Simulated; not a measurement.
All-electron atom: Fe2+ in [Ar] 3d6.

Method: scalar-relativistic Kohn-Sham, Wu-Cohen GGA, spin-unpolarised, spherical densities, point nucleus; computed with a radial shooting solver on a logarithmic mesh with Libxc functionals.

Energy parts (hartree):
part                       energy
total                 -1271.12600
kinetic                1286.34760
electron-nucleus      -3024.12540
Hartree                 521.40371
exchange-correlation    -54.75190

Orbitals (lengths in bohr, moments of r in powers of bohr; r(max) is where P^2 peaks; r(90%) holds 90 % of the orbital's charge):
[
 {"orbital": "1s", "occ.": "2", "eigenvalue (hartree)": "-257.8108", "r(max)": "0.03828", "r(90%)": "0.104", "<r^4>": "0.00005438"},
 {"orbital": "2s", "occ.": "2", "eigenvalue (hartree)": "-30.77495", "r(max)": "0.2225", "r(90%)": "0.414", "<r^4>": "0.01239"},
 {"orbital": "2p", "occ.": "6", "eigenvalue (hartree)": "-26.33629", "r(max)": "0.1797", "r(90%)": "0.386", "<r^4>": "0.009463"},
 {"orbital": "3s", "occ.": "2", "eigenvalue (hartree)": "-4.12452", "r(max)": "0.7011", "r(90%)": "1.22", "<r^4>": "0.9418"},
 {"orbital": "3p", "occ.": "6", "eigenvalue (hartree)": "-2.88155", "r(max)": "0.7135", "r(90%)": "1.32", "<r^4>": "1.326"},
 {"orbital": "3d", "occ.": "6", "eigenvalue (hartree)": "-0.94473", "r(max)": "0.7105", "r(90%)": "1.86", "<r^4>": "5.665"}
]

The highest occupied level is 3d at -25.707 eV. The density falls to 0.001 e/bohr^3 at r = 3.05 bohr. For comparison, the ionisation energy in NIST's Atomic Spectra Database is 30.65 eV (measured). In exact Kohn-Sham theory the highest level is minus the ionisation energy, but local and semilocal functionals leave it too shallow, through self-interaction and a potential that decays too fast; potentials with the right tail come closer.

Beside tabulated values, note that spin-unpolarised runs miss the spin-polarisation part of the exchange energy of open shells.

Cost: the run behind this took 0.11 s (wall time) on one thread (processor not recorded).
